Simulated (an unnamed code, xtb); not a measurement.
**CHBrFSi+: where a starting geometry ends**

The starting geometry of this gas-phase singlet has its atoms placed at random.

```yaml
atoms:
  - { symbol: C, position_ang: [-0.4695, 1.3424, 1.4157] }
  - { symbol: Br, position_ang: [1.1365, -0.0965, -0.0421] }
  - { symbol: F, position_ang: [0.0728, 1.3244, 0.1031] }
  - { symbol: Si, position_ang: [-0.8420, -0.1553, 0.1327] }
  - { symbol: H, position_ang: [0.7605, 0.9569, -1.1425] }
```

Problem. One run relaxed it with r2SCAN-D4/def2-SVP. What is a likely outcome?

Solution. It ends as a structure with Br2 bridging Si4 and H5, given below by its coordinates. Distances that change by over a tenth: Br2–Si4 (1.99 → 2.53 Å). Contacts that open: Br2–F3 (1.78 → 3.35 Å), F3–Si4 (1.74 → 2.20 Å).

The energy falls by 9.70 eV over 24 steps:

```csv
step,E − E(last) (eV)
1,9.698
4,0.749
6,0.168
9,0.091
11,0.087
14,0.072
16,0.027
19,0.001
21,0.000
24,0.000
```

Final geometry (Å):

```csv
atom,x (Å),y (Å),z (Å)
C,-0.5905,1.1264,1.6372
Br,1.5765,0.1822,-0.2361
F,-1.0092,2.0634,0.7479
Si,-0.9394,0.0050,-0.0166
H,1.6208,-0.0051,-1.6655
```

From the same start GFN2-xTB ends elsewhere, differing in C1–Br2 (2.03 against 3.02 Å here), Br2–Si4 (3.46 against 2.53 Å here).

From so rough a start the end depends on the optimiser's path, so another program may land elsewhere. The end wasn't checked by frequencies. Run with the unnamed code, 2.3 min on 1 thread of Intel(R) Xeon(R) Processor @ 2.50GHz (Skylake/Cascade Lake) (shared host).
